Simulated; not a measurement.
Ir11+, 66 electrons, occupied as [Kr] 4d10 4f14 5s2 5p4. Calculated with a radial shooting solver on a logarithmic mesh with Libxc functionals: scalar-relativistic Kohn-Sham, r2SCAN, spin-unpolarised, spherical densities, finite nucleus; meta-GGA in the generalised Kohn-Sham scheme; Fermi nuclear charge, rms radius 5.4032 fm.

Unscreened Slater integrals over Kohn-Sham orbitals (hartree). Empty in this configuration: 5d.

\begin{tabular}{lr}
integral & value \\ \hline
F0(5p,5p) & 0.87504 \\
F2(5p,5p) & 0.47846 \\
F0(5p,4f) & 1.0614 \\
F2(5p,4f) & 0.35051 \\
G2(5p,4f) & 0.13577 \\
G4(5p,4f) & 0.11626 \\
F0(5p,5s) & 0.91614 \\
G1(5p,5s) & 0.62226 \\
F0(5p,4d) & 1.0771 \\
F2(5p,4d) & 0.33124 \\
G1(5p,4d) & 0.093161 \\
G3(5p,4d) & 0.093027 \\
F0(5p,5d) & 0.80387 \\
F2(5p,5d) & 0.42567 \\
G1(5p,5d) & 0.52561 \\
G3(5p,5d) & 0.33377 \\
F0(4f,4f) & 1.7545 \\
F2(4f,4f) & 0.87205 \\
F4(4f,4f) & 0.55537 \\
F6(4f,4f) & 0.40198 \\
F0(4f,5s) & 1.1508 \\
G3(4f,5s) & 0.16438 \\
F0(4f,4d) & 1.8101 \\
F2(4f,4d) & 0.89356 \\
F4(4f,4d) & 0.57676 \\
G1(4f,4d) & 1.0278 \\
G3(4f,4d) & 0.66223 \\
G5(4f,4d) & 0.47299 \\
F0(4f,5d) & 0.93605 \\
F2(4f,5d) & 0.26801 \\
F4(4f,5d) & 0.13468 \\
G1(4f,5d) & 0.092614 \\
G3(4f,5d) & 0.090799 \\
G5(4f,5d) & 0.073802 \\
F0(5s,5s) & 0.96656 \\
F0(5s,4d) & 1.1705 \\
G2(5s,4d) & 0.12842 \\
F0(5s,5d) & 0.83272 \\
G2(5s,5d) & 0.37273 \\
F0(4d,4d) & 1.8875 \\
F2(4d,4d) & 0.96186 \\
F4(4d,4d) & 0.64594 \\
F0(4d,5d) & 0.94752 \\
F2(4d,5d) & 0.24972 \\
F4(4d,5d) & 0.11743 \\
G0(4d,5d) & 0.060165 \\
G2(4d,5d) & 0.073906 \\
G4(4d,5d) & 0.062055 \\
F0(5d,5d) & 0.75095 \\
F2(5d,5d) & 0.40579 \\
F4(5d,5d) & 0.27836 \\
\end{tabular}

Derived for the open shells (J is the average intra-shell exchange parameter used in DFT+U). 5p: J = F2/5 = 0.09569 hartree.

Timing: the calculation behind this took 0.18 s of wall time on one thread (processor not recorded).
